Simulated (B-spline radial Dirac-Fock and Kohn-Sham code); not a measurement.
**Core and valence levels of Fm⁺**

System: fermium as Fm⁺, configuration [Rn] 5f13 (not the ground configuration); nuclear rms radius 5.8852 fm (A = 257).

Input of the calculation (task.json; shells as n, l, electrons):

```json
{"items": [{
  "Z": 100,
  "q": 1,
  "cfg": [[1, 0, 2], [2, 0, 2], [2, 1, 6], [3, 0, 2], [3, 1, 6], [3, 2, 10], [4, 0, 2], [4, 1, 6], [4, 2, 10], [4, 3, 14], [5, 0, 2], [5, 1, 6], [5, 2, 10], [5, 3, 13], [6, 0, 2], [6, 1, 6]],
  "A": 257,
  "rrms": 5.8852,
  "do": ["binding"]
}]}
```

Launch: `python xray_run.py task.json out`

Model: Dirac-Fock (average of configuration) total-energy differences with a finite nucleus, the Breit interaction including its frequency dependence, and self-energy and vacuum-polarisation corrections. Program: a radial B-spline solver. Correlation and solid-state effects are left out. Energies are counted from the vacuum level. Subshells whose hole state is unreliable or did not converge are left out.

All terms are in eV, carry their sign (relaxation lowers the binding energy) and add up to the binding energy; ⟨r⟩ is the mean radius of the orbital in the initial state.

| subshell | −ε (Koopmans) | relaxation | Breit | self-energy | vacuum polarisation | binding energy | ⟨r⟩ (bohr) |
| --- | --- | --- | --- | --- | --- | --- | --- |
| K | 143031.6 | -116.68 | -645.20 | -483.83 | 137.64 | 141923.5 | 0.012 |
| L1 | 27804.2 | -71.40 | -83.89 | -84.11 | 23.45 | 27588.2 | 0.049 |
| L2 | 26869.5 | -77.89 | -139.13 | -11.27 | 3.77 | 26645.0 | 0.040 |
| L3 | 21017.4 | -69.94 | -68.84 | -7.88 | -0.65 | 20870.1 | 0.051 |
| M1 | 7292.5 | -42.84 | -17.28 | -19.79 | 5.58 | 7218.2 | 0.129 |
| M2 | 6864.4 | -44.69 | -28.94 | -3.22 | 1.01 | 6788.5 | 0.121 |
| M3 | 5474.5 | -40.25 | -13.40 | -2.20 | -0.20 | 5418.5 | 0.141 |
| M4 | 4813.8 | -44.32 | -12.42 | 1.11 | -0.23 | 4758.0 | 0.121 |
| M5 | 4548.6 | -42.93 | -8.27 | 0.46 | -0.21 | 4497.6 | 0.127 |
| N1 | 1992.7 | -22.65 | -4.23 | -5.46 | 1.55 | 1962.0 | 0.279 |
| N2 | 1793.2 | -22.93 | -7.17 | -0.81 | 0.27 | 1762.6 | 0.276 |
| N3 | 1411.6 | -20.54 | -2.85 | -0.55 | -0.07 | 1387.6 | 0.314 |
| N4 | 1097.9 | -21.02 | -2.28 | 0.32 | -0.07 | 1074.8 | 0.308 |
| N5 | 1029.7 | -20.35 | -1.25 | 0.15 | -0.06 | 1008.2 | 0.318 |
| O1 | 473.7 | -11.09 | -1.05 | -1.46 | 0.42 | 460.5 | 0.572 |
| O2 | 389.5 | -10.71 | -1.71 | -0.20 | 0.07 | 377.0 | 0.590 |
| O3 | 291.7 | -9.09 | -0.58 | -0.12 | -0.02 | 281.9 | 0.668 |
| O4 | 166.6 | -8.03 | -0.35 | 0.08 | -0.02 | 158.3 | 0.734 |
| O5 | 151.6 | -7.47 | -0.13 | 0.04 | -0.01 | 144.0 | 0.762 |
| O6,7 | 12.71 | -4.08 | 0.08 | 0.03 | -0.01 | 8.73 | 1.183 |
| P1 | 72.34 | -2.61 | -0.21 | -0.29 | 0.08 | 69.30 | 1.290 |
| P2 | 45.53 | -2.15 | -0.28 | -0.04 | 0.01 | 43.08 | 1.431 |
| P3 | 29.87 | -1.28 | -0.07 | -0.01 | 0.00 | 28.50 | 1.733 |

For the deepest level, K (1s), the Breit terms make up -0.455 % of the binding energy, QED -0.244 % and orbital relaxation -0.082 %.

Spin-orbit splittings: 2p 5774.8 eV, 3p 1370.0 eV, 3d 260.4 eV, 4p 375.0 eV, 4d 66.61 eV, 5p 95.04 eV, 5d 14.29 eV.
